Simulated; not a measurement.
Values are calculated unless marked as measured or tabulated.
All-electron atom: Cu X in [Ar] 3d(3/2: 2, 5/2: 0) (the NIST ground configuration).

Level of theory: Dirac Kohn-Sham, BLYP, spin-unpolarised, spherical densities, finite nucleus; Fermi nuclear charge, rms radius 3.8823 fm (a radial shooting solver on a logarithmic mesh with Libxc functionals).

Energy parts (hartree):
total: -1625.21955
kinetic: 1654.56833
electron-nucleus: -3740.73908
Hartree: 521.34026
exchange-correlation: -60.38906

Orbitals (lengths in bohr, moments of r in powers of bohr):
orbital	occ.	eigenvalue (hartree)	<1/r>
1s1/2	2	-333.9605	29.15
2s1/2	2	-47.93578	6.366
2p1/2	2	-43.09662	6.317
2p3/2	4	-42.34326	6.177
3s1/2	2	-12.04148	2.187
3p1/2	2	-10.49403	2.097
3p3/2	4	-10.37181	2.066
3d3/2	2	-7.84273	1.889
3d5/2	0	-7.82293	1.882

The highest occupied level is 3d3/2 at -213.41 eV. For comparison, the ionisation energy in NIST's Atomic Spectra Database is 232.2 eV (semi-empirical). In exact Kohn-Sham theory the highest level is minus the ionisation energy, but local and semilocal functionals leave it too shallow, through self-interaction and a potential that decays too fast; potentials with the right tail come closer. The electron density at the nucleus is 2.225e+04 e/bohr^3. Summed over all electrons, <r^2> = 5.479 bohr^2, which gives a Langevin (diamagnetic) susceptibility term of -4.34 x 10^-6 cm^3/mol.

Beside tabulated values, note that spin-unpolarised runs miss the spin-polarisation part of the exchange energy of open shells.

Timing: the calculation behind this took 0.08 s (wall time) on one thread (processor not recorded).
